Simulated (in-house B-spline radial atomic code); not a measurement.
A radial electron density 4πr²n(r) was computed for an atom or ion in its tabulated ground configuration with a B-spline radial code for spherical atoms; method: Dirac-Hartree-Fock, average of configuration. Columns: r (bohr), 4πr²n(r) (electrons per bohr), bar.

```
 0.00032    3.172 #
0.000378    4.098 #
0.000446    5.265 #
0.000527    6.755 ##
0.000622    8.621 ##
0.000734    10.96 ###
0.000867    13.88 ####
 0.00102    17.42 #####
 0.00121    21.97 ######
 0.00143    27.41 ########
 0.00168     33.7 #########
 0.00199     41.5 ############
 0.00234    50.19 ##############
 0.00277    60.46 #################
 0.00327    71.65 ####################
 0.00386    83.58 #######################
 0.00455    95.65 ###########################
 0.00537    107.3 ##############################
 0.00634    117.5 #################################
 0.00749    125.3 ###################################
 0.00884    129.6 ####################################
  0.0104    129.9 ####################################
  0.0123    126.6 ####################################
  0.0145      121 ##################################
  0.0172    115.3 ################################
  0.0202    113.3 ################################
  0.0239    117.2 #################################
  0.0282    127.7 ####################################
  0.0333    142.1 ########################################
  0.0393    154.2 ###########################################
  0.0464    156.8 ############################################
  0.0548      146 #########################################
  0.0647    125.7 ###################################
  0.0763    106.3 ##############################
  0.0901    98.34 ############################
   0.106    103.3 #############################
   0.126    110.9 ###############################
   0.148    105.4 ##############################
   0.175     81.7 #######################
   0.206     49.9 ##############
   0.244    22.25 ######
   0.288    7.212 ##
    0.34    1.592 
   0.401   0.2283 
   0.473   0.0196 
   0.559 0.0008927
```

(1) Which atom or ion is it?
A. Fr64+
B. At63+
C. Rn63+
D. Fr63+

## Answers

(1) D. The area under the curve, ∫4πr²n dr = ∫r·4πr²n d(ln r) on this logarithmic grid, is 24 electrons, which only this option has. The configuration is [Ar] 3d6.

A run of the calculation behind this took 0.48 s of wall time on one thread (processor not recorded).
